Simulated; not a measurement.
CH5Ge2N, SMILES [CH]1=[N][GeH2][GeH2]1.

Coordinates come from a B3LYP-D3(BJ)/def2-SVP optimisation. This is a generated structure with no PubChem entry under its InChIKey; it may be hypothetical.

Two levels are set side by side: PBE/def2-SVPD and PBE0/def2-SVPD. Energy differences of separate SCF runs at the same geometry; the states with an electron removed or added have multiplicity 2 and 2. Differences are taken from unrounded values.

| quantity | PBE |
|---|---|
| vertical ionisation energy (eV) | 8.41 |
| vertical singlet–triplet gap (eV) | 3.07 |

Task: These are the PBE values. What does PBE0 give? (Estimate from the structure and the level; the computed values follow.)

Result: 
```csv
quantity,PBE0,PBE minus PBE0
vertical ionisation energy (eV),8.46,-0.06
vertical singlet–triplet gap (eV),3.05,0.02
```

Here PBE gives about what the other level gives.
